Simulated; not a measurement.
Calculation: CAM-B3LYP-D3(BJ)/def2-TZVP // PBE0-D3(BJ)/def2-SVP. Gas-phase values, no solvent. One relaxed conformer stands for a flexible species; it need not be the lowest.  In the def2 sets, heavy atoms carry core potentials.

Reference species (SMILES): `[Bi]([OH])([OH])[CH3]` (O–Bi–O–H torsion 65°, O–Bi–O–H torsion -65°) (neutral, multiplicity 1).

- HOMO = -8.97 eV
- LUMO = 0.15 eV
- HOMO–LUMO gap = 9.11 eV

After one change: the HOMO decreases by 0.20 eV; the LUMO drops by 0.49 eV; the HOMO–LUMO gap drops by 0.29 eV.

**Question.** What was changed between the two runs? The new species is one of these.
(A) `C=C[CH2][Bi]([OH])[OH]`
(B) `C=[CH][Bi]([OH])[OH]`
(C) `[OH][Bi]([OH])[c]1ccccc1`
(D) `[OH][Bi]([OH])[CH2]C(F)(F)F`

**Answer.** D, `[OH][Bi]([OH])[CH2]C(F)(F)F`
